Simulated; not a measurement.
All-electron atom: neutral actinium in [Rn] 6d1 7s2. Calculated with a radial shooting solver on a logarithmic mesh with Libxc functionals: non-relativistic Kohn-Sham, TPSS, spin-polarised, spherical densities, point nucleus; open shells are filled with parallel spins first (spin-orbit coupling, left out, can overturn this in heavy ions); meta-GGA in the generalised Kohn-Sham scheme; relativity is left out, which matters for an element this heavy.

Normalised radial functions P(r) = r R(r), r in bohr:

r	6s up	6p up	6p down
0.001078	0.0284	0.0008	0.0008
0.001497	0.0379	0.0014	0.0014
0.002078	0.0498	0.0027	0.0027
0.002862	0.0637	0.0049	0.0049
0.003973	0.0792	0.0090	0.0091
0.005515	0.0939	0.0161	0.0163
0.007595	0.1028	0.0278	0.0281
0.01054	0.0989	0.0468	0.0472
0.01464	0.0719	0.0743	0.0749
0.02016	0.0155	0.1076	0.1085
0.02798	-0.0689	0.1384	0.1395
0.03884	-0.1483	0.1423	0.1435
0.05349	-0.1587	0.0886	0.0894
0.07426	-0.0424	-0.0381	-0.0385
0.1031	0.1568	-0.1766	-0.1781
0.142	0.2291	-0.1807	-0.1822
0.1971	-0.0004	0.0366	0.0370
0.2736	-0.3080	0.2758	0.2781
0.3767	-0.1897	0.1698	0.1711
0.523	0.3188	-0.2563	-0.2585
0.726	0.4446	-0.4229	-0.4260
0.9998	-0.1464	0.0117	0.0127
1.388	-0.7998	0.6362	0.6413
1.927	-0.8330	0.8271	0.8277
2.653	-0.4434	0.5554	0.5524
3.683	-0.1224	0.2118	0.2077
5.113	-0.0171	0.0464	0.0464
7.041	-0.0010	0.0051	0.0052
9.775	0.0000	0.0002	0.0002
13.57	0.0000	0.0000	0.0000

6s up: eigenvalue -32.861 eV, 5 radial nodes at r = 0.0216, 0.0799, 0.197, 0.429, 0.940 bohr, <r> = 1.81 bohr, 90 % of the charge inside 2.57 bohr. 6p up: eigenvalue -20.588 eV, 4 radial nodes at r = 0.0682, 0.189, 0.434, 0.994 bohr, <r> = 2.04 bohr, 90 % of the charge inside 2.93 bohr. 6p down: eigenvalue -20.175 eV, 4 radial nodes at r = 0.0682, 0.189, 0.434, 0.993 bohr, <r> = 2.03 bohr, 90 % of the charge inside 2.91 bohr.

Timing: the calculation behind this took 0.34 s on one thread (processor not recorded).
